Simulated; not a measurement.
Species: Ac4+. Configuration: [Hg] 6p5 (the NIST ground configuration).

All-electron calculation, non-relativistic Kohn-Sham, PBE, spin-unpolarised, spherical densities, point nucleus; relativity is left out, which matters for an element this heavy. Program: a radial shooting solver on a logarithmic mesh with Libxc functionals.

Energy parts (eV):
total: -645540.86
kinetic: 645408.02
electron-nucleus: -1528852.98
Hartree: 249096.79
exchange-correlation: -11192.68

Orbitals (lengths in bohr, moments of r in powers of bohr; r(90%) holds 90 % of the orbital's charge):
1s: occ. 2; eigenvalue (eV) -93784.51; r(90%) 0.0302; <r^2> 0.0003858
2s: occ. 2; eigenvalue (eV) -16168.38; r(90%) 0.109; <r^2> 0.005942
2p: occ. 6; eigenvalue (eV) -15623.70; r(90%) 0.0969; <r^2> 0.004367
3s: occ. 2; eigenvalue (eV) -4045.009; r(90%) 0.259; <r^2> 0.03601
3p: occ. 6; eigenvalue (eV) -3780.826; r(90%) 0.251; <r^2> 0.03292
3d: occ. 10; eigenvalue (eV) -3287.454; r(90%) 0.226; <r^2> 0.02500
4s: occ. 2; eigenvalue (eV) -1019.667; r(90%) 0.544; <r^2> 0.1642
4p: occ. 6; eigenvalue (eV) -899.4786; r(90%) 0.551; <r^2> 0.1656
4d: occ. 10; eigenvalue (eV) -676.0128; r(90%) 0.562; <r^2> 0.1663
4f: occ. 14; eigenvalue (eV) -368.2278; r(90%) 0.577; <r^2> 0.1621
5s: occ. 2; eigenvalue (eV) -244.2063; r(90%) 1.13; <r^2> 0.7175
5p: occ. 6; eigenvalue (eV) -199.2065; r(90%) 1.19; <r^2> 0.7914
5d: occ. 10; eigenvalue (eV) -121.5919; r(90%) 1.38; <r^2> 1.020
6s: occ. 2; eigenvalue (eV) -64.5002; r(90%) 2.46; <r^2> 3.389
6p: occ. 5; eigenvalue (eV) -51.4768; r(90%) 2.73; <r^2> 4.128

The highest occupied level is 6p at -51.477 eV. For comparison, the ionisation energy in NIST's Atomic Spectra Database is 55 eV (theoretical). In exact Kohn-Sham theory the highest level is minus the ionisation energy, but local and semilocal functionals leave it too shallow, through self-interaction and a potential that decays too fast; potentials with the right tail come closer. Summed over all electrons, <r^2> = 49.61 bohr^2, which gives a Langevin (diamagnetic) susceptibility term of -39.3 x 10^-6 cm^3/mol. The electron density at the nucleus is 5.083e+05 e/bohr^3. Virial ratio -V/T = 2.00021.

Beside tabulated values, note that spin-unpolarised runs miss the spin-polarisation part of the exchange energy of open shells.

The run behind this needed 0.12 s of wall time on one thread (processor not recorded).
